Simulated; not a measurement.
Program: an electronic-structure code.

input.yaml

```yaml
crystal:
  periodic: [false, false, false]
  atoms:
    - { symbol: Al, position_ang: [0.000646, 0.308437, 0.203959] }
    - { symbol: Cl, position_ang: [-0.087212, 1.229413, 2.061202] }
    - { symbol: F, position_ang: [1.428424, 0.06818, -0.528357] }
    - { symbol: F, position_ang: [-1.363741, -0.09433, -0.577858] }
    - { symbol: P, position_ang: [0.212394, -3.390571, 1.065119] }
    - { symbol: H, position_ang: [-0.6056, -3.013863, -0.009756] }
    - { symbol: H, position_ang: [1.409882, -2.934272, 0.496137] }
    - { symbol: H, position_ang: [-0.025795, -2.233994, 1.831455] }
basis:
  gaussian: { orbitals: "6-31G*" }
hamiltonian:
  xc: hf
neb:
  order_check: false
  images: 9
  f_tol: 0.05
  max_iterations: 8
  initial_path: linear
  final_atoms:
    - { symbol: Al, position_ang: [0.11988204, -0.64190492, -0.15594176] }
    - { symbol: Cl, position_ang: [-0.14516904, 0.45597537, 2.45708852] }
    - { symbol: F, position_ang: [1.46299688, 0.2399807, -0.46630794] }
    - { symbol: F, position_ang: [-1.31194734, -0.04483199, -0.67797017] }
    - { symbol: P, position_ang: [0.26550215, -2.83900927, 0.60641339] }
    - { symbol: H, position_ang: [-0.61010285, -3.42695957, -0.31825975] }
    - { symbol: H, position_ang: [1.45765442, -3.19575659, -0.04012868] }
    - { symbol: H, position_ang: [-0.26981824, -0.60849373, 3.13700737] }
  n_images: 5
```

Launched with:

```bash
$ dft run input.yaml --threads 1 --pin off --max-ram 2048MiB --backend cpu --events-out ev --progress --plain --runs-dir out
```

Q: What happens when this is run?

A: The input was rejected before any iteration.

```
Error: YAML parse error: error: line 31 column 3: unknown field `n_images`, expected one of images, spring, climbing, order_check, relax_end_points, f_tol, exx_force_gate, max_iterations, max_displacement, density_extrapolation, optimiser, initial_path, freeze_fraction, magnetization_jump, magnetization_bend, levels_near_fermi, parallel_images, constraints, final_atoms
  --> <input>:31:3
   |
29 |     - { symbol: H, position_ang: [1.45765442, -3.19575659, -0.04012…
30 |     - { symbol: H, position_ang: [-0.26981824, -0.60849373, 3.13700…
31 |   n_images: 5
   |   ^ unknown field `n_images`, expected one of images, spring, climbing, order_check, relax_end_points, f_tol, exx_force_gate, max_iterations, max_displacement, density_extrapolation, optimiser, initial_path, freeze_fraction, magnetization_jump, magnetization_bend, levels_near_fermi, parallel_images, constraints, final_atoms
```

Timing: the run behind this (8 atoms in its input) lasted 0.02 s of wall time on one thread of Arm Neoverse V2. The host was shared, and the program was a development build.
